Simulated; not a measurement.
Gas-phase electronic energies from the program, PBE0-D4/def2-TZVP geometries. CCSD(T)/CBS adds triple-zeta CCSD(T) − MP2 to the extrapolated MP2 energy (def2 sets, frozen cores). Functionals use def2-TZVPP. def2 core potentials past Kr. For In outer-core shells are correlated without core-valence functions, which leaves a few kJ/mol of doubt a bond. One conformer a species, not always the lowest.

Reaction (formal exchange of groups at a C–Si bond): `BN(C)[SiH2]C` + `CC[O][InH][Cl]` → `CC[O][In]([CH3])[Cl]` + `BN(C)[SiH3]`

```csv
species,PBE energy (Eh)
`BN(C)[SiH2]C`,-451.05631
`CC[O][InH][Cl]`,-805.13002
`CC[O][In]([CH3])[Cl]`,-844.41360
`BN(C)[SiH3]`,-411.76771
```

(1) Work out ΔE.

Largest T1 diagnostic among the species: 0.015.

Answers

(1) ΔE = (-844.41360) + (-411.76771) − (-451.05631) − (-805.13002) = 0.00502 Eh = +13.2 kJ/mol. CCSD(T)/CBS gives +10.2 kJ/mol.

In def2-TZVPP, CCSD(T) changes the Hartree–Fock value by −4.6 kJ/mol (the triples alone add −0.8 kJ/mol) and MP2 changes it by −8.5 kJ/mol. The D4 term adds +3.4 kJ/mol with B3LYP and +1.9 kJ/mol with PBE0; it sums over pairs of atoms, weighted by their polarisabilities, and B3LYP, whose exchange is more repulsive, gets the larger term.

B3LYP here is the variant with VWN-RPA as its local correlation; programs differ in this.

Wall-clock times of runs on species here: CCSD(T)/def2-TZVPP single point (4 runs), 8 s to 13 min each. They ran on 2 to 4 threads of various AMD EPYC, Arm Neoverse and Intel Xeon processors (where recorded), plus one NVIDIA H100 GPU for one of the runs. Some shared hosts and GPUs; development build.
